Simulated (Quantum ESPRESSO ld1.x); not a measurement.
Results of a calculation; reference values are marked as such.
Species: the berkelium ion Bk+. Configuration: [Rn] 5f9 7s1 (the NIST ground configuration).

Level of theory: scalar-relativistic Kohn-Sham, PW91, spin-unpolarised, spherical densities, point nucleus (ld1.x of Quantum ESPRESSO 7.5).

Energy parts (eV):
total: -872932.0
kinetic: 1054441.1
electron-nucleus: -2234847.4
Hartree: 321691.7
exchange-correlation: -14217.5

Orbitals (lengths in bohr, moments of r in powers of bohr):
orbital  occ.  eigenvalue (eV)   <1/r>
1s          2          -132388   136.1
2s          2         -25271.8   32.08
2p          6         -20547.7   25.86
3s          2         -6491.85   11.75
3p          6         -5198.25   10.02
3d         10         -4174.56   9.236
4s          2         -1708.66   5.141
4p          6         -1287.53   4.448
4d         10         -898.002   4.016
4f         14         -496.605   3.677
5s          2         -392.325   2.359
5p          6         -258.914   2.014
5d         10         -127.938   1.685
5f          9         -10.1459   1.097
6s          2         -61.0975  0.9973
6p          6         -30.3581  0.7676
6d          0          -6.5929  0.4227
7s          1          -9.2743  0.3449
7p          0          -5.1384  0.2418

The highest occupied level is 7s at -9.274 eV. Summed over all electrons, <r^2> = 70.37 bohr^2, which gives a Langevin (diamagnetic) susceptibility term of -55.7 x 10^-6 cm^3/mol.

Time and hardware: the calculation behind this needed 1 s on one thread of Intel Xeon at 2.6 GHz. The host was shared with other jobs, which can slow a run.
